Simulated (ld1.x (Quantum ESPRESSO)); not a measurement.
# Scattering properties, ultrasoft potential for lawrencium (Lr)

```
Element                 : Lr (Z = 103)
Generator               : ld1.x (Quantum ESPRESSO) 7.5
Type                    : ultrasoft
Functional              : LDA (PZ)
Relativity              : fully relativistic
Frozen core             : [Xe] 4f14 5d10 5f14
Valence charge          : 11
Reference configuration : 6s2 6p6 6d1 7s2 7p0
Partial waves           : 6s (bound): rcut 1.95, rcutus 2.30 bohr; 7s (bound): rcut 1.95, rcutus 2.30 bohr; 6p (bound): rcut 2.00, rcutus 2.30 bohr; 7p (bound, empty): rcut 2.00, rcutus 2.30 bohr; 6d (bound): rcut 1.70, rcutus 2.20 bohr; 6d channel at 2.01 Ry: rcut 1.70, rcutus 2.20 bohr
Local potential         : all-electron potential smoothed inside 2.15 bohr (lloc = -1)
Core correction         : none
Augmentation charge     : PSQ, inside the norm-conserving radii
```

Open shells are filled in proportion to 2j + 1 (rel_dist='average').

The phase is arctan(r·u′/u) with u = r·R(r), unwrapped; energies in Ry, scanned from -7 to 5 Ry. A pole is an energy at which the radial function vanishes at the test radius. The pseudo phase is shifted by a multiple of π to meet the all-electron one at the reference energy, and phase errors are pseudo minus all-electron; the curves can meet again beyond the range given. Levels narrower than the energy grid can be missing from the lists of poles.

| channel | radius (bohr) | reference energy (Ry) | poles, all-electron | poles, pseudo | unbroken range about the reference energy with phases within 0.05 rad | phase error 1 Ry above the reference energy (rad) |
| --- | --- | --- | --- | --- | --- | --- |
| s | 2.51 | -0.40 | -5.13, 3.55 | -5.13, 3.67 | the whole range | +0.003 |
| p1/2 | 2.51 | -0.14 | -3.11 | -3.10, 1.73 | -3.4 to 0.0 | -1.448 |
| p3/2 | 2.51 | -0.07 | -1.45 | -1.45 | the whole range | +0.001 |
| d3/2 | 2.51 | -0.14 | 1.34 | 1.34 | below 4.6 | -0.000 |
| d5/2 | 2.51 | -0.09 | 1.60 | 1.60 | below 5.0 | -0.000 |

The ghost test of this file was not conclusive. Its overlap operator is not positive definite in a basis up to 400 Ry (lowest eigenvalue p1/2 -182.57, p3/2 -0.06), so the file is unfit for use: the generalised eigenproblem breaks down once the basis is large enough, and its test numbers describe a broken file.

Phases in the p1/2 channel:

```csv
E (Ry),all-electron,pseudo
-7.00,1.405,1.412
-6.48,1.396,1.405
-5.96,1.385,1.395
-5.44,1.371,1.383
-4.92,1.351,1.366
-4.40,1.319,1.338
-3.88,1.238,1.265
-3.36,-0.753,-0.720
-2.84,-1.686,-1.672
-2.32,-1.765,-1.741
-1.80,-1.814,-1.783
-1.28,-1.867,-1.828
-0.76,-1.936,-1.893
-0.24,-2.045,-2.023
0.28,-2.252,-2.515
0.80,-2.736,-4.178
1.32,-3.613,-4.606
1.84,-4.169,-4.732
2.36,-4.404,-4.798
2.88,-4.522,-4.846
3.40,-4.594,-4.888
3.92,-4.643,-4.930
4.44,-4.680,-4.978
4.96,-4.710,-5.037
```

Time and hardware: the run behind this took 4.4 s of wall time on one thread (processor not recorded).
